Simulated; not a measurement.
The numbers below are computed, except where a source is named.
Spin polarisation of the 5f11 shell in Es. Start: [Rn] 5f(up 5.5, down 5.5) 7s2; electrons of 5f are moved from spin down to spin up, other shells keep equal spins. Code: a radial shooting solver on a logarithmic mesh with Libxc functionals. Model: non-relativistic Kohn-Sham, BLYP, spin-polarised, spherical densities, point nucleus.

moment (Bohr magnetons) = 0: E - E(0) (eV) 0.000; e(5f up) (eV) -12.774; e(5f down) (eV) -12.774; 7s down minus up (eV) 0.000
moment (Bohr magnetons) = 0.75: E - E(0) (eV) -0.084; e(5f up) (eV) -12.994; e(5f down) (eV) -12.545; 7s down minus up (eV) 0.016
moment (Bohr magnetons) = 1.5: E - E(0) (eV) -0.337; e(5f up) (eV) -13.206; e(5f down) (eV) -12.308; 7s down minus up (eV) 0.032
moment (Bohr magnetons) = 2.25: E - E(0) (eV) -0.758; e(5f up) (eV) -13.409; e(5f down) (eV) -12.063; 7s down minus up (eV) 0.048
moment (Bohr magnetons) = 3: E - E(0) (eV) -1.346; e(5f up) (eV) -13.603; e(5f down) (eV) -11.809; 7s down minus up (eV) 0.064

At moment 3 the spin-polarisation energy is -1.346 eV and the 5f exchange splitting 1.793 eV, that is 0.598 eV per Bohr magneton; E = -I m^2/4 would give I = 0.598 eV.

Cost: 5 timed runs behind this took 0.28 to 0.34 s of wall time each (median 0.29 s), on one thread (processor not recorded).
